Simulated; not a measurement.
The numbers below are computed, except where a source is named.
Species: the dubnium ion Db2+. Configuration: [Rn] 5f13 6d3 7s1 (not the ground configuration). Code: a radial shooting solver on a logarithmic mesh with Libxc functionals. Model: scalar-relativistic Kohn-Sham, PBEsol, spin-polarised, spherical densities, point nucleus; open shells are filled with parallel spins first (spin-orbit coupling, left out, can overturn this in heavy ions).

X-ray form factor f0, the Fourier transform of the density (f0(0) = 103):

| sin(theta)/lambda (1/angstrom) | f0 (electrons) |
|---|---|
| 0.05 | 101.900 |
| 0.1 | 98.894 |
| 0.15 | 94.656 |
| 0.2 | 89.860 |
| 0.25 | 84.963 |
| 0.3 | 80.206 |
| 0.4 | 71.493 |
| 0.5 | 64.046 |
| 0.6 | 57.822 |
| 0.8 | 48.266 |
| 1 | 41.356 |
| 1.25 | 34.973 |
| 1.5 | 29.978 |
| 2 | 22.150 |

The calculation behind this took 0.54 s of wall time on one thread (processor not recorded).
